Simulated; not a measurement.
Two isomers of CH8O2Si2: A = `C[SiH](O)O[SiH3]`, B = `OC[SiH2][SiH2]O`.

Isolated molecules relaxed with PBE0-D4/def2-TZVP; ΔE leaves out vibrations. CCSD(T)/CBS is the MP2 limit (def2-TZVPP, def2-QZVPP) plus CCSD(T) − MP2 in def2-TZVPP, frozen cores. DFT in def2-TZVPP. B3LYP here is the variant with VWN-RPA as its local correlation; programs differ in this. Each species was taken in one conformer, which may not be the lowest.

**Question.** Which isomer does CCSD(T)/CBS put lower? Give the gap. (Best estimate.)

**Answer.** Computed: A, by 353.4 kJ/mol.

**Question.** Give E(B) − E(A) in kJ/mol with HF/def2-TZVPP, ωB97M-V, PBE-D4, MP2/def2-TZVPP, BLYP-D4, B3LYP-D4, B2PLYP. (An estimate is asked.)

**Answer.** The program gave: HF/def2-TZVPP 379.9, ωB97M-V 353.0, PBE-D4 310.3, MP2/def2-TZVPP 367.7, BLYP-D4 334.2, B3LYP-D4 346.3, B2PLYP 356.0. None reverses the order clearly.

**Question.** Does the order hold for the free energy at 298.15 K (harmonic terms from PBE0-D4)? (Best estimate.)

**Answer.** Computed: Yes: G(B) − G(A) = +355.1 kJ/mol, for one conformer each. Modes under 60 cm⁻¹, often nearly free rotors, make the harmonic entropy too high.

Largest T1 diagnostic: 0.012.

At CCSD(T), def2-SVP lies −26.2 kJ/mol from the extrapolated value and def2-TZVPP −1.6 kJ/mol. From PBE to PBE0 (25 % exact exchange), in def2-TZVPP and without D4, E(B) − E(A) moves by +16.2 kJ/mol.

Wall times of runs on species here (13 atoms): BLYP-D4/def2-TZVPP single point (2 runs), 2.6 to 2.7 s each; B3LYP-D4/def2-TZVPP single point (2 runs), 5.5 to 7 s each; MP2/def2-QZVPP single point (2 runs), 28 to 33 s each; CCSD(T)/def2-TZVPP single point (2 runs), 4.3 to 4.8 min each. They ran on 4 threads of Arm Neoverse V1 or Arm Neoverse V2 (where recorded). Some hosts were shared, and the program was a development build.
